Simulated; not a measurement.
A set of 12 reactions (isomerisation), with CCSD(T)/CBS values in kJ/mol:

```
                                         reaction      ΔE
                    `CO[SiH2]CS` → `CSC(O)[SiH3]`   142.1
                  `C[C@@H]1O[C@H]1F` → `CO/C=C/F`    36.4
                `CC1[SiH2]B1O` → `CC1([SiH3])BO1`    26.8
              `C=C1O[Si]1(C)N` → `C=C1O[SiH2]C1N`   106.6
                      `C=COC(=C)N` → `C=C(C=N)OC`    10.2
`FC([SiH3])[SiH2][SiH3]` → `C[SiH2][SiH2][SiH2]F`  -259.6
                  `C1=N[SiH2]C1` → `NC1=C[SiH2]1`    96.3
                `C#C[SiH2]C=O` → `C=C=C1O[SiH2]1`    29.2
            `C/C=[N]\[GeH3]` → `C=[N][GeH2][CH3]`   -20.4
                `C#C[SiH2]C=O` → `C#CC(=O)[SiH3]`    43.6
                  `C[SiH](F)C=N` → `FC1NC[SiH2]1`   263.2
                       `C=COC(=C)N` → `O=C1CCCN1`  -191.6
```

Calculated with an electronic-structure code (gas phase, PBE0-D4/def2-TZVP geometries, no zero-point term in ΔE). CBS: MP2 limit from def2 TZ/QZ plus the TZ coupled-cluster correction, frozen cores. Double bonds are as drawn, so ΔE can hold a change between cis and trans. DFT in def2-TZVPP. B3LYP here is the variant with VWN-RPA as its local correlation; programs differ in this. For Ge outer-core shells are correlated without core-valence functions, which leaves a few kJ/mol of doubt a bond. Scalar relativity is left out up to krypton. Each species was taken in one conformer, which may not be the lowest. Close contacts that the SMILES don't draw, and that count in the energies: Si···N 2.29 Å in `FC1NC[SiH2]1`.

Problem. Give the mean, mean absolute and largest difference (level minus CCSD(T)/CBS, kJ/mol) for: r2SCAN-D4, ωB97M-V, B2PLYP, PBE, r2SCAN, B3LYP, HF/def2-TZVPP, MP2/def2-TZVPP, CCSD/def2-TZVPP, CCSD(T)/def2-TZVPP, HF/def2-QZVPP, MP2/def2-QZVPP, HF/CBS(def2), MP2/CBS(def2). (Best estimate.)

Solution. Computed: 
| level | mean | mean absolute | largest |
| --- | --- | --- | --- |
| r2SCAN-D4 | -3.4 | 9.5 | -33.1 |
| ωB97M-V | -0.9 | 5.0 | -14.2 |
| B2PLYP | -0.2 | 3.4 | -5.9 |
| PBE | -6.4 | 13.6 | -36.4 |
| r2SCAN | -3.3 | 9.5 | -33.1 |
| B3LYP | -0.7 | 7.1 | 15.3 |
| HF/def2-TZVPP | 5.2 | 11.6 | 37.1 |
| MP2/def2-TZVPP | -0.9 | 4.1 | -15.5 |
| CCSD/def2-TZVPP | 0.9 | 3.7 | 8.7 |
| CCSD(T)/def2-TZVPP | -0.1 | 2.7 | -4.7 |
| HF/def2-QZVPP | 5.4 | 11.7 | 35.9 |
| MP2/def2-QZVPP | -0.8 | 4.2 | -14.0 |
| HF/CBS(def2) | 5.4 | 11.7 | 35.7 |
| MP2/CBS(def2) | -0.8 | 4.4 | -13.2 |

The largest T1 diagnostic in the set is 0.016, for `C=C=C1O[SiH2]1` (customary mark 0.02).

CCSD(T)/CBS is a level of theory with its own doubt, and the functionals carry their triple-zeta basis error, so these figures describe this set and don't rank the functionals.

Wall-clock times of runs on species here (9 to 14 atoms): PBE0-D4/def2-TZVPP single point (22 runs), 1.1 to 4.1 s each on 2 to 4 threads, plus one NVIDIA H100 GPU for 2 of the runs; B97M-V/def2-TZVPP single point (10 runs), 7 to 13 s each on 2 to 4 threads; PBE0-D4/def2-TZVP relaxation (22 runs), 12 s to 2.1 min each on 2 to 4 threads, plus one NVIDIA H100 GPU for 2 of the runs; PBE0-D4/def2-TZVP vibrational analysis (10 runs), 98 s to 3.8 min each on 2 to 4 threads. They ran on various AMD EPYC, Arm Neoverse and Intel Xeon processors (where recorded). Some hosts and some GPUs were shared, so the times are rough. The program was a development build.
